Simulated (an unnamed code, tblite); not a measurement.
Cost and result up the ladder for trans-[Co(NCS)2(acac)2]- (C12H14CoN2O4S2⁻) (35 atoms). The state is a singlet with charge -1. Geometry: PBE-D4/def2-SVP.

Cartesian coordinates in Å:
```
Co -0.003 0.001 -0.001
N -1.876 -0.060 -0.150
C -3.063 -0.145 -0.206
S -4.687 -0.250 -0.293
N 1.869 0.064 0.148
C 3.057 0.129 0.213
S 4.681 0.211 0.309
O -0.135 1.646 0.958
C -0.136 2.792 0.401
C -0.263 3.949 1.372
C -0.038 3.047 -0.984
C 0.080 2.032 -1.959
C 0.188 2.406 -3.424
O 0.111 0.778 -1.740
H -0.242 4.931 0.864
H -1.211 3.847 1.938
H 0.562 3.897 2.110
H -0.052 4.091 -1.321
H 0.148 3.499 -3.586
H -0.634 1.918 -3.986
H 1.140 2.008 -3.832
O 0.128 -1.643 -0.960
C 0.134 -2.788 -0.403
C 0.252 -3.946 -1.374
C 0.041 -3.043 0.983
C -0.080 -2.029 1.957
C -0.172 -2.402 3.424
O -0.117 -0.775 1.738
H 0.256 -4.927 -0.864
H -0.593 -3.906 -2.092
H 1.184 -3.832 -1.964
H 0.060 -4.088 1.321
H -0.160 -3.496 3.583
H -1.103 -1.976 3.849
H 0.675 -1.940 3.970
```

The unnamed code on 2 threads of AMD EPYC 7R13 on a shared host and a share (18 GiB) of an NVIDIA H100 80GB HBM3; xTB runs through tblite. Times are rough, summed over both states, and most runs start from the orbitals of an earlier one. No level here is sound enough to serve as a yardstick. The other state is a doublet.

The xTB rows come from tblite. B3LYP takes the VWN-RPA correlation. HSE06 is defined as in plane-wave codes, on full-range PBE exchange. Single mean-field runs in def2-TZVP are fitted with def2-universal-jkfit. HOMO above LUMO, or a gap near zero within one spin, warns that the state may not be the lowest or that an electron is smeared out.

Raw xTB energies of ions are shifted by several eV.

```json
{"level": "PBE0-D4/def2-TZVP (with forces)", "functions": "761", "vertical IE (eV)": "4.26", "remarks": "restricted SCF unstable in HF (-1 singlet)"}
{"level": "HSE06-D4/def2-TZVP", "functions": "761", "vertical IE (eV)": "4.17", "remarks": "restricted SCF unstable in HF (-1 singlet)"}
{"level": "ωB97X-V/def2-TZVP", "functions": "761", "vertical IE (eV)": "4.89", "remarks": "restricted SCF unstable in HF (-1 singlet)"}
{"level": "GFN1-xTB", "functions": "127", "vertical IE (eV)": "8.47", "remarks": "–"}
{"level": "PBE-D4/def2-TZVP", "functions": "761", "vertical IE (eV)": "3.50", "remarks": "gap within one spin near zero (doublet), restricted SCF unstable in HF (-1 singlet)"}
{"level": "B3LYP-D4/def2-TZVP", "functions": "761", "vertical IE (eV)": "4.16", "remarks": "restricted SCF unstable in HF (-1 singlet)"}
{"level": "GFN2-xTB", "functions": "113", "vertical IE (eV)": "8.19", "remarks": "–"}
```

(1) Estimate how long each takes.

Answers

(1) PBE-D4/def2-TZVP 17 s; B3LYP-D4/def2-TZVP 21 s; HSE06-D4/def2-TZVP 27 s; PBE0-D4/def2-TZVP (with forces) 30 s; ωB97X-V/def2-TZVP 51 s. On shared hardware such times vary by a factor of up to 3.
